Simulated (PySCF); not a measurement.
# Unknown compound

The spectra below were simulated for a compound C₈H₅NO.

1H NMR (500 MHz, computed): δ 8.69 (d, 2H), 8.06 (m, 1H), 7.94 (m, 2H).

13C{1H} NMR (computed): δ 174.9 (C), 142.9 (CH), 140.4 (C), 137.8 (CH, 2C), 134.8 (CH, 2C), 117.7 (C).

How the numbers were obtained: NMR shieldings at PBE0/pcSseg-1/GIAO, structure optimised with GFN2-xTB, in PySCF (isolated molecule, one computed conformer, equivalent nuclei averaged, no relativistic terms).

Chemical shifts δ = σref − σ; TMS for 1H and 13C, all at this level.

Problem. Which of these isomers gave the spectra?
A. N#CC(=O)c1ccccc1
B. C#CC(=O)c1ccccn1
C. N#Cc1cccc(C=O)c1

Solution. A. 

- The formula gives 7 degrees of unsaturation (1 ring in the answer).
- 6 carbon signals for 8 carbons: some carbons are equivalent by symmetry or fast rotation.
- Carbon types of the structure: 3 × C, 5 × CH, which accounts for all hydrogens.
- δC 174.9: acyl cyanide carbonyl carbon.
- δC 142.9, 137.8, 134.8: aromatic CH.
- δC 140.4: substituted aromatic carbon.
- δC 117.7: nitrile carbon; C≡N carbons fall here, among the sp2 signals but without a proton.
- δH 8.69, 8.06, 7.94: hydrogen on an aromatic CH.

The others: C#CC(=O)c1ccccn1 would give 8 carbon signals, not 6; N#Cc1cccc(C=O)c1 would give 8 carbon signals, not 6.

Shifts are as computed. Against solution values, carbons near 30 ppm lie about +3 ppm off and those near 130 ppm about +5 ppm. Of 1211 compounds with measured shifts, 218 miss one by over three times the rms of a fit or turn the order of signals round; such compounds aren't used in these exercises. Multiplicities follow the n + 1 count of equivalent neighbours, as no J values were calculated; m marks all less simple cases, F and P coupling included.

Time and hardware: 3 timed runs behind this (PBE0/pcSseg-1 NMR shielding; inputs of 15 atoms) took 30 to 81 s of wall time each, on one thread (processor not recorded).
